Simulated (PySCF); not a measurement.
C5H12ClPSi2.
Geometry (GFN2-xTB, Å), atoms numbered from 1 in this order:
```xyz
21
C5H12ClPSi2 angstrom
C     -2.747    2.204    0.355
C     -2.275    1.105    0.415
C     -1.694   -0.217    0.454
C     -1.883   -0.916   -0.894
Si     0.157   -0.065    0.961
C      0.862   -1.837    1.225
Cl     1.382   -2.491   -0.358
Si     1.461    0.956   -0.676
P      3.605    0.450   -0.245
H     -3.177    3.160    0.309
H     -2.227   -0.788    1.223
H     -1.451   -1.913   -0.870
H     -2.942   -1.003   -1.131
H     -1.404   -0.350   -1.690
H      0.158    0.538    2.312
H      1.749   -1.821    1.853
H      0.156   -2.551    1.643
H      1.246    2.412   -0.708
H      1.240    0.486   -2.049
H      4.134    1.525   -0.933
H      3.642    1.135    0.958
```

Computed at PBE0/pcSseg-1 (PySCF, non-relativistic), with Q(35Cl) = −0.0817 b: Cl7, 35Cl (I = 3/2): χzz = -76.91 MHz, η = 0.029.

(1) Find the zero-field quadrupole resonance frequencies of 35Cl at Cl7.

(2) Apply the simplest Townes–Dailey estimate (no s hybridisation, no π bonding), ionic character = 1 − χzz/χ0, where χ0 is the coupling for one missing p electron along the bond: −109.74 MHz for 35Cl.

Answers

(1) From ν = (|χ|/2)√(1 + η²/3): ν = 38.46 MHz (alkyl chlorine). For 37Cl the ratio of quadrupole moments, 0.7881, gives 30.31 MHz.

(2) Cl7 on C6: 1 − (-76.91)/(-109.74) = 0.30. In this model a purely covalent bond gives χ0 and a free halide ion gives zero; s hybridisation or π bonding, where present, is counted here as ionic character.

In a crystal, neighbours and librations shift these lines. One conformer (not necessarily the lowest) at the GFN2-xTB geometry, without solvent, vibrations or thermal averaging. GFN2-xTB bond lengths can be off by several hundredths of an ångström, more for odd bonds, and the gradients follow them. With a basis this small, the couplings can be 20 % off.

The PBE0/pcSseg-1 NMR shielding run behind this (21 atoms in its input) needed 84 s of wall time on one thread of Arm Neoverse V1, with a peak memory of 1 GiB. The host was shared with other jobs, which can slow a run.
